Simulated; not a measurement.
The numbers below are computed, except where a source is named.
Species: Fm LXXXIII. Configuration: [Ar]. Level of theory: scalar-relativistic Kohn-Sham, PBEsol, spin-polarised, spherical densities, finite nucleus; Fermi nuclear charge, rms radius 5.89 fm (estimated from 0.836 A^(1/3) + 0.57 fm) (a radial shooting solver on a logarithmic mesh with Libxc functionals).

Unscreened Slater integrals over Kohn-Sham orbitals (cm^-1). They are taken over the spin-up orbitals.

F0(3p,3p): 1552200
F2(3p,3p): 769080
F0(3p,3s): 1570900
G1(3p,3s): 1020600
F0(3p,2p): 2060000
F2(3p,2p): 534120
G0(3p,2p): 218540
G2(3p,2p): 241450
F0(3p,2s): 2030900
G1(3p,2s): 177020
F0(3s,3s): 1594400
F0(3s,2p): 2075400
G1(3s,2p): 224970
F0(3s,2s): 2061800
G0(3s,2s): 183890
F0(2p,2p): 4201100
F2(2p,2p): 1966300
F0(2p,2s): 4057400
G1(2p,2s): 2383900
F0(2s,2s): 3986500

Cost: the calculation behind this took 0.12 s of wall time on one thread (processor not recorded).
